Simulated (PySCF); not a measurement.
All values below come from PBE0-D4/def2-TZVP (PySCF).

```python
import json, numpy as np
from pyscf import gto, dft
from fastk import lowrank_exchange
atoms = """
Cl    -1.107666     1.857419     0.058145
Si    -0.538501    -0.114277    -0.018196
Se     1.554341    -0.407765    -0.826371
H     -0.652663    -0.644920     1.356916
H     -1.428866    -0.820634    -0.963686
H      2.173352     0.130177     0.393193
"""
def scf(charge, spin, dm0=None):
    mol = gto.M(atom=atoms, basis='def2-tzvp', ecp={}, charge=charge, spin=spin, verbose=4, max_memory=5040)
    mf = dft.KS(mol, xc='pbe0').density_fit(auxbasis="def2-universal-jkfit")
    mf.disp = 'd4'
    mf.grids.level = 3
    mf.conv_tol = 1e-8
    mf.max_cycle = 60
    mf.kernel(dm0)
    if not mf.converged:
        mf = mf.newton().run(mf.mo_coeff, mf.mo_occ).undo_soscf()
    return mf
mf = scf(0, 0)
lowrank_exchange(mf)  # same exchange matrices as the stock routine, built faster for response steps
e, occ = np.ravel(mf.mo_energy), np.ravel(mf.mo_occ)
ev = 27.211386245988
occupied, empty = np.sort(e[occ > 0]) * ev, np.sort(e[occ == 0]) * ev
print("highest occupied levels (eV):", np.round(occupied[-6:], 3))
print("lowest empty levels (eV):", np.round(empty[:6], 3))
res = dict(converged=bool(mf.converged), energy=mf.e_tot, dispersion=float(mf.get_dispersion()) if mf.do_disp() else 0.0, nlc=bool(mf.do_nlc()), nao=mf.mol.nao, cycles=mf.cycles,
           occupied=occupied[-8:].tolist(), empty=empty[:8].tolist(), dipole=mf.dip_moment().tolist(), s2=float(mf.spin_square()[0]),
           mulliken=mf.mulliken_pop(verbose=3)[1].tolist(), meta_lowdin=mf.mulliken_meta(verbose=3)[1].tolist())
mf.grids = dft.gen_grid.Grids(mf.mol).set(level=1).build()  # coarser grid for the response steps
for singlet, n in ((True, 6), (False, 3)):
    td = mf.TDA(); td.singlet = singlet; td.nstates = n; td.conv_tol = 1e-4; td.kernel(); td.analyze(verbose=3)
    res["singlets" if singlet else "triplets"] = dict(e=(td.e * ev).tolist(), converged=np.ravel(td.converged).tolist(), f=td.oscillator_strength().tolist() if singlet else None)
dm = mf.make_rdm1()
res["vertical"] = []
for charge, spin in [(1, 1)]:
    ion = scf(charge, spin, np.array([dm / 2, dm / 2]) if dm.ndim == 2 else dm.sum(0))
    res["vertical"].append(dict(charge=charge, spin=spin, energy=ion.e_tot, converged=bool(ion.converged), s2=float(ion.spin_square()[0]), homo=float(np.ravel(ion.mo_energy)[np.ravel(ion.mo_occ) > 0].max() * ev)))
json.dump(res, open("result.json", "w"))
```

Output (fastk is a local helper that only speeds up exchange builds; the second block of atomic charges is the meta-Löwdin one):

```
nuclear repulsion = 303.396112189785
number of shells = 54
number of NR pGTOs = 253
number of NR cGTOs = 140
basis = def2-tzvp
ecp = {}

******** <class 'pyscf.df.df_jk.DFRKS'> ********
method = DFRKS
initial guess = minao
damping factor = 0
level_shift factor = 0
DIIS = <class 'pyscf.scf.diis.CDIIS'>
diis_start_cycle = 1
diis_space = 8
diis_damp = 0
SCF conv_tol = 1e-08
SCF conv_tol_grad = None
SCF max_cycles = 60
direct_scf = False
XC library pyscf.dft.libxc version 7.1.2
    S. Lehtola, C. Steigemann, M. J. T. Oliveira, and M. A. L. Marques,  SoftwareX 7, 1–5 (2018)
XC functionals = pbe0
    C. Adamo and V. Barone,  J. Chem. Phys. 110, 6158 (1999)
    M. Ernzerhof and G. E. Scuseria,  J. Chem. Phys. 110, 5029 (1999)
radial grids:
    Treutler-Ahlrichs [JCP 102, 346 (1995); DOI:10.1063/1.469408] (M4) radial grids

becke partition: Becke, JCP 88, 2547 (1988); DOI:10.1063/1.454033
grids dens level: 3
symmetrized grids: False
small_rho_cutoff = 0
Initial guess from minao.
tot grids = 87912
******** <class 'pyscf.df.df.DF'> ********
auxbasis = def2-universal-jkfit
Calc dispersion correction with DFTD4.
Parameters: xc=pbe0, atm=True
init E= -3151.81263935515
  HOMO = -0.286045596206979  LUMO = -0.0444141075154514  gap/eV = 6.57513
cycle= 1 E= -3152.57181505247  delta_E= -0.759  |g|= 0.354  |ddm|= 1.98
  HOMO = -0.267334053409659  LUMO = -0.0181392309490892  gap/eV = 6.78094
cycle= 2 E= -3152.57165885136  delta_E= 0.000156  |g|= 0.314  |ddm|= 0.506
  HOMO = -0.270988847615797  LUMO = -0.0093918632185233  gap/eV = 7.11842
cycle= 3 E= -3152.59243328696  delta_E= -0.0208  |g|= 0.0685  |ddm|= 0.285
  HOMO = -0.273879726687319  LUMO = -0.0121177974489553  gap/eV = 7.12290
cycle= 4 E= -3152.59346837314  delta_E= -0.00104  |g|= 0.0115  |ddm|= 0.0537
  HOMO = -0.274351855268009  LUMO = -0.01171212588764  gap/eV = 7.14679
cycle= 5 E= -3152.5934975848  delta_E= -2.92e-05  |g|= 0.0034  |ddm|= 0.0115
  HOMO = -0.27400826552768  LUMO = -0.0116118961717363  gap/eV = 7.14017
cycle= 6 E= -3152.59350057018  delta_E= -2.99e-06  |g|= 0.000774  |ddm|= 0.00384
  HOMO = -0.274105680238549  LUMO = -0.0116495376590484  gap/eV = 7.14180
cycle= 7 E= -3152.59350075951  delta_E= -1.89e-07  |g|= 0.000143  |ddm|= 0.000895
  HOMO = -0.274092360444516  LUMO = -0.0116460794450058  gap/eV = 7.14153
cycle= 8 E= -3152.59350076561  delta_E= -6.1e-09  |g|= 4.01e-05  |ddm|= 0.000151
  HOMO = -0.274097580969723  LUMO = -0.0116482377736949  gap/eV = 7.14161
Extra cycle  E= -3152.59350076555  delta_E= 6.37e-11  |g|= 4.5e-05  |ddm|= 7.07e-05
converged SCF energy = -3152.59350076555
highest occupied levels (eV): [-11.225 -10.714 -10.151  -9.128  -8.844  -7.459]
lowest empty levels (eV): [-0.317 -0.085  0.271  1.2    1.561  3.684]
Calc dispersion correction with DFTD4.
Parameters: xc=pbe0, atm=True
Dipole moment(X, Y, Z, Debye):  0.25100, -0.79361,  0.57377
 ** Mulliken atomic charges  **
charge of    0Cl =     -0.22925
charge of    1Si =      0.32522
charge of    2Se =     -0.23850
charge of    3H =      0.00185
charge of    4H =     -0.00103
charge of    5H =      0.14172
 ** Mulliken atomic charges  **
charge of    0Cl =     -0.29402
charge of    1Si =      0.57789
charge of    2Se =     -0.20259
charge of    3H =     -0.08305
charge of    4H =     -0.07901
charge of    5H =      0.08079
tot grids = 27480

******** <class 'pyscf.tdscf.rks.TDA'> for <class 'pyscf.df.df_jk.DFRKS'> ********
nstates = 6 singlet
deg_eia_thresh = 1.000e-03
wfnsym = None
conv_tol = 0.0001
eigh lindep = 1e-12
eigh level_shift = 0
eigh max_cycle = 100

Excitation energies (eV)
[5.53425067 6.06058086 6.53717093 7.22566245 7.39147929 7.43080252]

** Singlet excitation energies and oscillator strengths **
Excited State   1:      5.53425 eV    224.03 nm  f=0.0023
Excited State   2:      6.06058 eV    204.57 nm  f=0.0289
Excited State   3:      6.53717 eV    189.66 nm  f=0.0273
Excited State   4:      7.22566 eV    171.59 nm  f=0.0024
Excited State   5:      7.39148 eV    167.74 nm  f=0.0187
Excited State   6:      7.43080 eV    166.85 nm  f=0.0106

******** <class 'pyscf.tdscf.rks.TDA'> for <class 'pyscf.df.df_jk.DFRKS'> ********
nstates = 3 triplet
deg_eia_thresh = 1.000e-03
wfnsym = None
conv_tol = 0.0001
eigh lindep = 1e-12
eigh level_shift = 0
eigh max_cycle = 100

Excitation energies (eV)
[5.04148427 5.47797449 5.99072572]

** Triplet excitation energies and oscillator strengths **
Excited State   1:      5.04148 eV    245.93 nm  f=0.0000
Excited State   2:      5.47797 eV    226.33 nm  f=0.0000
Excited State   3:      5.99073 eV    206.96 nm  f=0.0000

nuclear repulsion = 303.396112189785
number of shells = 54
number of NR pGTOs = 253
number of NR cGTOs = 140
basis = def2-tzvp
ecp = {}

******** <class 'pyscf.df.df_jk.DFUKS'> ********
method = DFUKS
initial guess = minao
damping factor = 0
level_shift factor = 0
DIIS = <class 'pyscf.scf.diis.CDIIS'>
diis_start_cycle = 1
diis_space = 8
diis_damp = 0
SCF conv_tol = 1e-08
SCF conv_tol_grad = None
SCF max_cycles = 60
direct_scf = False
number electrons alpha = 34  beta = 33
XC library pyscf.dft.libxc version 7.1.2
    S. Lehtola, C. Steigemann, M. J. T. Oliveira, and M. A. L. Marques,  SoftwareX 7, 1–5 (2018)
XC functionals = pbe0
    C. Adamo and V. Barone,  J. Chem. Phys. 110, 6158 (1999)
    M. Ernzerhof and G. E. Scuseria,  J. Chem. Phys. 110, 5029 (1999)
radial grids:
    Treutler-Ahlrichs [JCP 102, 346 (1995); DOI:10.1063/1.469408] (M4) radial grids

becke partition: Becke, JCP 88, 2547 (1988); DOI:10.1063/1.454033
grids dens level: 3
symmetrized grids: False
small_rho_cutoff = 0
tot grids = 87912
******** <class 'pyscf.df.df.DF'> ********
auxbasis = def2-universal-jkfit
Calc dispersion correction with DFTD4.
Parameters: xc=pbe0, atm=True
init E= -3152.59291089831
  alpha nocc = 34  HOMO = -0.274090649816255  LUMO = -0.0116451402585632
  beta  nocc = 33  HOMO = -0.324992801809202  LUMO = -0.274090649816262

WARN: HOMO -0.274090649816255 >= LUMO -0.274090649816262

cycle= 1 E= -3152.19410759623  delta_E= 0.399  |g|= 0.224  |ddm|= 0.582
  alpha nocc = 34  HOMO = -0.504453834176737  LUMO = -0.288829315925629
  beta  nocc = 33  HOMO = -0.510224219054471  LUMO = -0.502148530927689
  HOMO = -0.504453834177  LUMO = -0.502148530928  gap/eV = 0.06273
cycle= 2 E= -3151.98775411715  delta_E= 0.206  |g|= 0.542  |ddm|= 0.969
  alpha nocc = 34  HOMO = -0.55786444824505  LUMO = -0.237562900143354
  beta  nocc = 33  HOMO = -0.534868901957346  LUMO = -0.461371139330858
  HOMO = -0.534868901957  LUMO = -0.461371139331  gap/eV = 1.99998
cycle= 3 E= -3152.22662570934  delta_E= -0.239  |g|= 0.135  |ddm|= 0.826
  alpha nocc = 34  HOMO = -0.532170043434097  LUMO = -0.229103631171603
  beta  nocc = 33  HOMO = -0.509350028380334  LUMO = -0.44473006361747
  HOMO = -0.50935002838  LUMO = -0.444730063617  gap/eV = 1.75840
cycle= 4 E= -3152.23647945909  delta_E= -0.00985  |g|= 0.0472  |ddm|= 0.105
  alpha nocc = 34  HOMO = -0.519522677091209  LUMO = -0.229064441902334
  beta  nocc = 33  HOMO = -0.509529840673067  LUMO = -0.4342153831467
  HOMO = -0.509529840673  LUMO = -0.434215383147  gap/eV = 2.04941
cycle= 5 E= -3152.23805482651  delta_E= -0.00158  |g|= 0.0185  |ddm|= 0.0433
  alpha nocc = 34  HOMO = -0.516317230438716  LUMO = -0.23185030638648
  beta  nocc = 33  HOMO = -0.512178289302396  LUMO = -0.433199755745903
  HOMO = -0.512178289302  LUMO = -0.433199755746  gap/eV = 2.14912
cycle= 6 E= -3152.23836113898  delta_E= -0.000306  |g|= 0.00732  |ddm|= 0.0256
  alpha nocc = 34  HOMO = -0.51542180764457  LUMO = -0.232294219145938
  beta  nocc = 33  HOMO = -0.513120815527036  LUMO = -0.432964457696048
  HOMO = -0.513120815527  LUMO = -0.432964457696  gap/eV = 2.18117
cycle= 7 E= -3152.23841322326  delta_E= -5.21e-05  |g|= 0.00217  |ddm|= 0.0111
  alpha nocc = 34  HOMO = -0.515151188196159  LUMO = -0.232524309948985
  beta  nocc = 33  HOMO = -0.513631293925258  LUMO = -0.432885578411781
  HOMO = -0.513631293925  LUMO = -0.432885578412  gap/eV = 2.19720
cycle= 8 E= -3152.23842867931  delta_E= -1.55e-05  |g|= 0.00098  |ddm|= 0.00866
  alpha nocc = 34  HOMO = -0.514977460844766  LUMO = -0.232538049810351
  beta  nocc = 33  HOMO = -0.513658281152725  LUMO = -0.432890756177635
  HOMO = -0.513658281153  LUMO = -0.432890756178  gap/eV = 2.19780
cycle= 9 E= -3152.23843286408  delta_E= -4.18e-06  |g|= 0.000527  |ddm|= 0.00456
  alpha nocc = 34  HOMO = -0.514974268209301  LUMO = -0.232532175597971
  beta  nocc = 33  HOMO = -0.513701577615964  LUMO = -0.432914680625544
  HOMO = -0.513701577616  LUMO = -0.432914680626  gap/eV = 2.19832
cycle= 10 E= -3152.23843445154  delta_E= -1.59e-06  |g|= 0.000224  |ddm|= 0.00368
  alpha nocc = 34  HOMO = -0.515030351367404  LUMO = -0.232513727115919
  beta  nocc = 33  HOMO = -0.513735425030463  LUMO = -0.432896696873236
  HOMO = -0.51373542503  LUMO = -0.432896696873  gap/eV = 2.19973
cycle= 11 E= -3152.23843467504  delta_E= -2.24e-07  |g|= 8.34e-05  |ddm|= 0.00142
  alpha nocc = 34  HOMO = -0.515030338373765  LUMO = -0.232509969618135
  beta  nocc = 33  HOMO = -0.513726141701975  LUMO = -0.432890940680757
  HOMO = -0.513726141702  LUMO = -0.432890940681  gap/eV = 2.19964
cycle= 12 E= -3152.23843470117  delta_E= -2.61e-08  |g|= 3.65e-05  |ddm|= 0.000453
  alpha nocc = 34  HOMO = -0.515039106785565  LUMO = -0.232509786385261
  beta  nocc = 33  HOMO = -0.513733553645333  LUMO = -0.432893331808117
  HOMO = -0.513733553645  LUMO = -0.432893331808  gap/eV = 2.19977
cycle= 13 E= -3152.23843470658  delta_E= -5.41e-09  |g|= 1.82e-05  |ddm|= 0.000164
  alpha nocc = 34  HOMO = -0.515040835536663  LUMO = -0.232506331183266
  beta  nocc = 33  HOMO = -0.513735798795523  LUMO = -0.432889092584944
  HOMO = -0.513735798796  LUMO = -0.432889092585  gap/eV = 2.19995
Extra cycle  E= -3152.23843470781  delta_E= -1.23e-09  |g|= 1.2e-05  |ddm|= 6.56e-05
converged SCF energy = -3152.23843470781  <S^2> = 0.75469352  2S+1 = 2.004688
```

Cost: about 40 core-seconds (a rough figure).
